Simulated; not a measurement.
Computed order of ionisation of radon. At each step one electron was removed from each of the four highest sub-shells of the ion before, moves of one valence electron (up to charge 6) and the configuration listed by NIST were tried, and the lowest configuration was kept. Calculated with a radial shooting solver on a logarithmic mesh with Libxc functionals: scalar-relativistic Kohn-Sham, PBE, spin-polarised, spherical densities, finite nucleus; Fermi nuclear charge, rms radius of each element as measured or else 0.836 A^(1/3) + 0.57 fm. Open shells are filled with parallel spins first.

species  lowest configuration found  NIST configuration  margin to the next tried (eV)  IE (eV)  NIST IE (eV)       kind
Rn                             [Rn]                same                              -   11.588        10.749       exp.
Rn+                        [Hg] 6p5                same                         14.906   19.794          19.0     theory
Rn2+                       [Hg] 6p4                same                         15.696   28.529            29  semi-emp.
Rn3+                       [Hg] 6p3                same                         16.551   40.560            37     theory
Rn4+                       [Hg] 6p2                same                         14.589   50.648            53     theory
Rn5+                       [Hg] 6p1                same                         16.102   60.982            64     theory
Rn6+                           [Hg]                same                         17.856   91.379            88     theory
Rn7+             [Xe] 4f14 5d10 6s1                same                         33.553   105.39           102     theory
Rn8+                 [Xe] 4f14 5d10                same                         34.921   156.65           154     theory
Rn9+                  [Xe] 4f14 5d9                same                         84.458   177.13           174     theory
Rn10+                 [Xe] 4f14 5d8                same                         85.750   198.08           195     theory
Rn11+                 [Xe] 4f14 5d7                same                         87.063   219.44           218     theory
Rn12+                 [Xe] 4f14 5d6                same                         88.395   241.15           240     theory
Rn13+                 [Xe] 4f14 5d5                same                         89.744   269.85           264     theory

Reference values: NIST Atomic Spectra Database (exp. = measured, semi-emp. = semi-empirical, theory = theoretical value adopted there). Open shells are spherical and high-spin; term and fine-structure splittings are not resolved. Spin-orbit splitting is averaged out at the scalar-relativistic level.

Beside tabulated values, note that scalar-relativistic runs lack spin-orbit coupling.

Timing: 15 timed runs behind this needed 0.34 to 5.5 s of wall time each (median 0.36 s), on one thread (processor not recorded).
